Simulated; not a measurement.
The gradient vanishes at this geometry of GeHCl (point group C∞v).

```xyz
3

Ge     0.0000     0.0000     0.2493
H      0.0000     0.0000     2.0169
Cl     0.0000     0.0000    -2.2662
```
Charge 0, spin multiplicity 1.

A frequency calculation with PBE/def2-TZVP, restricted as run follows. What does it show?

Saddle of order 2, 1094i, 1094i cm⁻¹. Modes (cm⁻¹): 1094i, 1094i, 229, 1407. The lowest imaginary mode moves mainly H2. Stepping along it and relaxing lowers the energy by 60.3 kcal/mol: the bonds are kept, in a shape that is bent, 94° (that point against this one: Cl–Ge 2.20 against 2.52 Å; Ge–H 1.62 against 1.77 Å; sorted bond angles differing by up to 86°), and the point group is then Cs (minimum).
